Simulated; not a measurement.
Initial-state core-level shifts of the radon ion Rn+ when its valence configuration changes from [Hg] 6p5. All-electron calculation, Dirac Kohn-Sham, PBE, spin-unpolarised, spherical densities, finite nucleus; open shells are shared between the two j in proportion to 2j + 1; Fermi nuclear charge, rms radius 5.6915 fm. Program: a radial shooting solver on a logarithmic mesh with Libxc functionals. Shifts are changes of the shell-averaged eigenvalues in eV (positive: less bound); the change of the density at the nucleus, which sets a Mossbauer isomer shift, is in e/bohr^3, on a base of 3.76e+06.

valence                          2s       3d       4p      5p  density at nucleus
[Xe] 4f14 5d9 6s2 6p6        -7.452   -7.310   -7.034  -5.829              +152.4
[Xe] 4f14 5d10 6s1 6p6       -1.704   -1.713   -1.713  -1.646              -537.3
[Xe] 4f13.5 5d10 6s2 6p5.5  -12.721  -13.854  -11.450  -4.882              +244.5
[Xe] 4f13 5d10 6s2 6p6      -25.649  -27.928  -23.010  -9.786              +494.0

Cost: 5 timed runs behind this took 0.19 to 0.2 s of wall time each (median 0.2 s), on one thread (processor not recorded).
